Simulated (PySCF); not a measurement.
Spin–spin coupling constants

Cartesian coordinates in Å; atom numbers follow the order of the lines, from 1:
```xyz
22

Zn   -1.208    0.708   -0.435
C    -2.718    1.360   -1.530
C    -3.955    0.465   -1.475
N     0.634    1.306    0.158
Zn    1.111   -0.584    0.764
C     2.805   -1.486    1.233
C     4.053   -0.627    1.039
N    -0.856   -1.028    0.576
H    -2.377    1.468   -2.577
H    -2.976    2.386   -1.210
H    -3.735   -0.565   -1.805
H    -4.358    0.382   -0.451
H    -4.783    0.830   -2.110
H     0.599    1.970    0.936
H     1.243    1.758   -0.525
H     2.890   -2.418    0.645
H     2.738   -1.821    2.285
H     4.987   -1.154    1.311
H     4.171   -0.300   -0.008
H     4.019    0.291    1.650
H    -1.097   -1.901    0.104
H    -1.352   -1.085    1.468
```

Couplings: PBE/pcJ-1 (pcSseg-1 on Zn) (spin–dipole term only in couplings to heteroatoms) in PySCF 2.14.0 with density-fitted response routines, geometry PBE0-D3(BJ)/def2-SVP; gas phase, one conformer, non-relativistic. Couplings are averaged over pairs made equivalent by symmetry, fast rotation or ring inversion, so a value needn't be that of the named pair in this geometry, while other rotamers aren't included; one pair stands for each set, and the list holds those of at least 0.8 Hz over up to four bonds.

Isotopes: 13C, 1H, 15N.

| pair | bonds | J (Hz) |
| --- | --- | --- |
| C2, C3 | 1 | 29.2 |
| C2, H9 | 1 | 117.1 |
| C3, H11 | 1 | ? |
| N4, H14 | 1 | -57.1 |
| C2, N4 | 2 | -3.7 |
| C2, H11 | 2 | ? |
| C3, H9 | 2 | -3.3 |
| N4, N8 | 2 | 12.8 |
| H9, H10 | 2 | -13.5 |
| H11, H12 | 2 | ? |
| H14, H15 | 2 | ? |
| N4, H21 | 3 | -2.4 |
| H9, H11 | 3 | 8.6 |
| C2, C6 | 4 | 1.1 |

Question: Estimate the withheld couplings, with signs.

Answer: 
- 1J(C3,H11) = 118.5 Hz (bond length 1.103 Å)
- 2J(C2,H11) = -2.5 Hz (mean over equivalent pairs that range from -3.6 to -2.0 Hz in this conformer)
- 2J(H11,H12) = -12.3 Hz
- 2J(H14,H15) = -10.7 Hz

Cost: the PBE/pcJ-1 Zn:pcSseg-1 indirect spin-spin coupling run behind this (22 atoms in its input) took 44 s of wall time on 2 threads of AMD EPYC 9R45, with a peak memory of 2.9 GiB. The host was shared with other jobs, which can slow a run.
